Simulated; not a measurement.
All-electron atom: Bh in [Rn] 5f14 6d5 7s2.

All-electron calculation, scalar-relativistic Kohn-Sham, PBE, spin-polarised, spherical densities, finite nucleus; open shells are filled with parallel spins first (spin-orbit coupling, left out, can overturn this in heavy ions); Fermi nuclear charge, rms radius 5.97 fm (estimated from 0.836 A^(1/3) + 0.57 fm). Program: a radial shooting solver on a logarithmic mesh with Libxc functionals.

Energy parts (hartree):
part                        energy
total                  -41479.9261
kinetic                 52902.8148
electron-nucleus      -108762.2799
Hartree                 15004.8620
exchange-correlation     -625.3229

Orbitals (lengths in bohr, moments of r in powers of bohr):
| orbital | occ. | eigenvalue (hartree) | <1/r> | <r> |
|---|---|---|---|---|
| 1s down | 1 | -6242.371 | 166.8 | 0.01069 |
| 1s up | 1 | -6242.371 | 166.8 | 0.01069 |
| 2s up | 1 | -1242.727 | 39.42 | 0.04483 |
| 2s down | 1 | -1242.723 | 39.42 | 0.04483 |
| 2p up | 3 | -963.2115 | 29.47 | 0.04412 |
| 2p down | 3 | -963.2079 | 29.47 | 0.04412 |
| 3s up | 1 | -328.5180 | 14.21 | 0.1165 |
| 3s down | 1 | -328.5168 | 14.21 | 0.1165 |
| 3p up | 3 | -253.3764 | 11.50 | 0.1247 |
| 3p down | 3 | -253.3752 | 11.50 | 0.1247 |
| 3d up | 5 | -203.1468 | 10.43 | 0.1146 |
| 3d down | 5 | -203.1442 | 10.43 | 0.1146 |
| 4s up | 1 | -91.13753 | 6.228 | 0.2489 |
| 4s down | 1 | -91.13445 | 6.228 | 0.2489 |
| 4p up | 3 | -66.76754 | 5.191 | 0.2757 |
| 4p down | 3 | -66.76480 | 5.191 | 0.2757 |
| 4d up | 5 | -47.62811 | 4.662 | 0.2847 |
| 4d down | 5 | -47.62480 | 4.662 | 0.2847 |
| 4f up | 7 | -29.17886 | 4.313 | 0.2720 |
| 4f down | 7 | -29.17574 | 4.313 | 0.2720 |
| 5s up | 1 | -22.32376 | 2.926 | 0.4966 |
| 5s down | 1 | -22.31611 | 2.926 | 0.4966 |
| 5p up | 3 | -14.33791 | 2.433 | 0.5696 |
| 5p down | 3 | -14.33148 | 2.433 | 0.5696 |
| 5d up | 5 | -7.54281 | 2.063 | 0.6491 |
| 5d down | 5 | -7.53665 | 2.063 | 0.6488 |
| 6s up | 1 | -3.58347 | 1.277 | 1.055 |
| 6s down | 1 | -3.54659 | 1.286 | 1.049 |
| 6p up | 3 | -1.62640 | 0.9730 | 1.338 |
| 6p down | 3 | -1.55256 | 0.9857 | 1.324 |
| 5f up | 7 | -1.32296 | 1.571 | 0.8336 |
| 5f down | 7 | -1.30516 | 1.580 | 0.8268 |
| 7s up | 1 | -0.29414 | 0.4468 | 2.828 |
| 7s down | 1 | -0.21406 | 0.4200 | 3.010 |
| 6d up | 5 | -0.19467 | 0.5951 | 2.175 |
| 6d down | 0 | -0.09848 | 0.5728 | 2.327 |

The highest occupied level is 6d up at -5.297 eV. Summed over all electrons, <r^2> = 83.96 bohr^2, which gives a Langevin (diamagnetic) susceptibility term of -66.5 x 10^-6 cm^3/mol. Spin moment in Bohr magnetons: 5. The spin density at the nucleus is 4.8 e/bohr^3 (1s -0.1, 2s -7.2, 3s 2.7, 4s 4.3, 5s 1.3, 6s -132.3, 7s 136.0). The electron density at the nucleus is 2.567e+07 e/bohr^3 (large components only). For comparison, the ionisation energy in NIST's Atomic Spectra Database is 7.7 eV (semi-empirical). In exact Kohn-Sham theory the highest level is minus the ionisation energy, but local and semilocal functionals leave it too shallow, through self-interaction and a potential that decays too fast; potentials with the right tail come closer. The density falls to 0.001 e/bohr^3 at r = 4.69 bohr.

Run time: the calculation behind this took 0.36 s of wall time on one thread (processor not recorded).
